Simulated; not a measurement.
Correlation energies from several functionals, in hartree. Species: C3+ [He] 2s1; He+ 1s1; Mg+ [Ne] 3s1. All-electron calculation, non-relativistic Kohn-Sham, PBE, spin-polarised, spherical densities, point nucleus. Program: a radial shooting solver on a logarithmic mesh with Libxc functionals. Every spin shell is full or empty, so the densities are truly spherical. Functionals are evaluated on that one density, not self-consistently.

functional        C3+         He+       Mg+
PW92         -0.20312   -0.029360  -0.84178
VWN5         -0.20411   -0.029302  -0.84608
PZ           -0.20229   -0.029483  -0.83863
Wigner       -0.11268           0  -0.53701
Chachiyo     -0.19951   -0.029135  -0.82601
PBE         -0.056357  -0.0060735  -0.38204
PBEsol      -0.072705  -0.0083435  -0.45152
P86         -0.061342   0.0024122  -0.42778
PW91        -0.067603  -0.0072057  -0.42079
OP (B88)    -0.075888           0  -0.41776
TPSS        -0.054570           0  -0.38350
revTPSS     -0.057205           0  -0.39389
SCAN        -0.054716           0  -0.37947
B95         -0.073136           0  -0.44178
Tao-Mo      -0.039256           0  -0.34423

Cost: 3 timed runs behind this needed 0.18 to 0.31 s of wall time each, on one thread (processor not recorded).
